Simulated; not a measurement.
Input (CCSD(T)/aug-cc-pVDZ):

Input:
```yaml
crystal:
  periodic: [false, false, false]
  atoms:
    - {symbol: C, position_ang: [-0.01841796, -0.01463781, -0.58537806]}
    - {symbol: O, position_ang: [0.13896265, 0.04111335, 0.57449014]}
    - {symbol: H, position_ang: [-1.00119339, -0.24107996, -1.08365280]}
basis:
  gaussian:
    orbitals: aug-cc-pVDZ
magnetization: {spin_polarized: true, initial_magnetization: 1}
correlation: {method: ccsd_t, electrons: outside_noble_gas}
output: {forces: true}
```

End of the output:

```
cycle   7  -8.69644668 eV  change    7.9e-5 eV  update   5.1e-4
cycle   8  -8.69654964 eV  change   -1.0e-4 eV  update   1.7e-4
cycle   9  -8.69655473 eV  change   -5.1e-6 eV  update   5.3e-5
cycle  10  -8.69652918 eV  change    2.6e-5 eV  update   2.2e-5
cycle  11  -8.69654134 eV  change   -1.2e-5 eV  update   9.4e-6
cycle  12  -8.69654234 eV  change   -1.0e-6 eV  update   3.6e-6
cycle  13  -8.69654506 eV  change   -2.7e-6 eV  update   1.6e-6
cycle  14  -8.69654554 eV  change   -4.8e-7 eV  update   5.8e-7
perturbative correction -0.33310060 eV, -0.0122412213 hartree
the calculation of the forces begins
Total energy: -3091.19050710 eV, -113.5991558518 hartree
Atom 0 at    -0.018418    -0.014638    -0.585378 Å, force    -0.011888    -0.037539    -1.934609 eV/Å
Atom 1 at     0.138963     0.041113     0.574490 Å, force     0.312187     0.107263     2.116388 eV/Å
Atom 2 at    -1.001193    -0.241080    -1.083653 Å, force    -0.300299    -0.069725    -0.181780 eV/Å
Dipole moment:    -0.224182    -0.053763    -0.230553 e Å
```
